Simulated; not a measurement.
The numbers below are computed, except where a source is named.
Species: Sn2+. Configuration: [Kr] 4d10 5s2. Level of theory: scalar-relativistic Kohn-Sham, PBE, spin-unpolarised, spherical densities, finite nucleus; Fermi nuclear charge, rms radius 4.6519 fm (a radial shooting solver on a logarithmic mesh with Libxc functionals).

Normalised radial functions P(r) = r R(r), r in bohr:

r,3p,3d,4p
0.003557,0.0215,0.0002,0.0092
0.004707,0.0352,0.0004,0.0151
0.006278,0.0581,0.0010,0.0249
0.008306,0.0937,0.0021,0.0402
0.01099,0.1491,0.0045,0.0639
0.01454,0.2327,0.0097,0.0997
0.01924,0.3535,0.0205,0.1513
0.02566,0.5221,0.0432,0.2231
0.03395,0.7224,0.0868,0.3077
0.04493,0.9263,0.1681,0.3920
0.05944,1.0614,0.3103,0.4432
0.07865,1.0123,0.5384,0.4096
0.1041,0.6555,0.8641,0.2375
0.1388,-0.0747,1.2696,-0.0938
0.1837,-0.9773,1.6337,-0.4674
0.243,-1.7006,1.8148,-0.6729
0.3215,-1.8749,1.6846,-0.4833
0.4254,-1.4521,1.2566,0.1211
0.5629,-0.7822,0.7176,0.8331
0.7507,-0.2686,0.2865,1.2148
0.9933,-0.0569,0.0773,1.0627
1.314,-0.0064,0.0125,0.6328
1.739,-0.0003,0.0011,0.2581
2.301,0.0000,0.0000,0.0686
3.044,0.0000,0.0000,0.0107
4.06,0.0000,0.0000,0.0008
5.372,0.0000,0.0000,0.0000
7.108,0.0000,0.0000,0.0000

3p: eigenvalue -716.32 eV, 1 radial node at r = 0.135 bohr, <r> = 0.338 bohr, 90 % of the charge inside 0.507 bohr. 3d: eigenvalue -490.93 eV, 0 radial nodes, <r> = 0.315 bohr, 90 % of the charge inside 0.496 bohr. 4p: eigenvalue -107.15 eV, 2 radial nodes at r = 0.129, 0.406 bohr, <r> = 0.886 bohr, 90 % of the charge inside 1.30 bohr.

Cost: the calculation behind this took 0.13 s on one thread (processor not recorded).
